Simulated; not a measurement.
Species: the berkelium ion Bk2+. Configuration: [Rn] 5f9.

Calculated with a radial shooting solver on a logarithmic mesh with Libxc functionals: scalar-relativistic Kohn-Sham, r2SCAN, spin-unpolarised, spherical densities, finite nucleus; meta-GGA in the generalised Kohn-Sham scheme; Fermi nuclear charge, rms radius 5.82 fm (estimated from 0.836 A^(1/3) + 0.57 fm).

Energy parts (hartree):
| part | energy |
|---|---|
| total | -32051.2217 |
| kinetic | 38548.5133 |
| electron-nucleus | -81874.1185 |
| Hartree | 11794.1483 |
| exchange-correlation | -519.7649 |

Orbitals (lengths in bohr, moments of r in powers of bohr):
| orbital | occ. | eigenvalue (hartree) | <1/r> |
|---|---|---|---|
| 1s | 2 | -4858.843 | 135.3 |
| 2s | 2 | -929.2259 | 31.95 |
| 2p | 6 | -757.1115 | 25.86 |
| 3s | 2 | -239.5213 | 11.73 |
| 3p | 6 | -192.1861 | 10.03 |
| 3d | 10 | -154.2573 | 9.234 |
| 4s | 2 | -63.56888 | 5.128 |
| 4p | 6 | -48.09263 | 4.454 |
| 4d | 10 | -33.57905 | 4.018 |
| 4f | 14 | -18.64775 | 3.676 |
| 5s | 2 | -14.83444 | 2.341 |
| 5p | 6 | -9.95240 | 2.007 |
| 5d | 10 | -5.05990 | 1.682 |
| 5f | 9 | -0.63882 | 1.105 |
| 6s | 2 | -2.55758 | 0.9911 |
| 6p | 6 | -1.41654 | 0.7726 |

The highest occupied level is 5f at -17.383 eV. The density falls to 0.001 e/bohr^3 at r = 3.59 bohr.

Cost: the calculation behind this took 0.21 s of wall time on one thread (processor not recorded).
